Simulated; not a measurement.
Species: the tungsten ion W51+. Configuration: [Ar] 3d4 4s1 (not the ground configuration).

All-electron calculation, Dirac Kohn-Sham, PBEsol, spin-unpolarised, spherical densities, point nucleus; open shells fill j = l - 1/2 first. Program: a radial shooting solver on a logarithmic mesh with Libxc functionals.

Energy parts (eV):
total: -375940.49
kinetic: 431122.02
electron-nucleus: -856793.67
Hartree: 55178.78
exchange-correlation: -5447.63

Orbitals (lengths in bohr, moments of r in powers of bohr; <r^-3> diverges for s and p1/2; r(max) is where P^2 peaks):
orbital  occ.  eigenvalue (eV)  <r^-3>   r(max)      <r^2>
1s1/2       2        -72644.13       -  0.01145  0.0004630
2s1/2       2        -15166.03       -  0.06572   0.006980
2p1/2       2        -14666.50       -  0.04885   0.004980
2p3/2       4        -13300.66   16500  0.05563   0.006146
3s1/2       2        -5612.644       -   0.1803    0.04182
3p1/2       2        -5410.641       -   0.1681    0.03784
3p3/2       4        -5077.505    4241   0.1808    0.04307
3d3/2       4        -4771.851   747.5   0.1397    0.03219
3d5/2       0        -4695.815   637.2   0.1432    0.03358
4s1/2       1        -2858.454       -   0.3692     0.1530
4p1/2       0        -2770.812       -   0.3618     0.1485
4p3/2       0        -2649.462    1581   0.3807     0.1628
4d3/2       0        -2521.006   281.7   0.3565     0.1478
4d5/2       0        -2492.841   237.5   0.3617     0.1517
4f5/2       0        -2364.823   69.54   0.2847     0.1170
4f7/2       0        -2354.924   67.01   0.2868     0.1185
5s1/2       0        -1732.031       -   0.6331     0.4089

The highest occupied level is 4s1/2 at -2858.5 eV. The configuration is held as typed, so some empty levels lie below it. The density falls to 0.001 e/bohr^3 at r = 0.83 bohr.

Timing: the calculation behind this needed 0.09 s of wall time on one thread (processor not recorded).
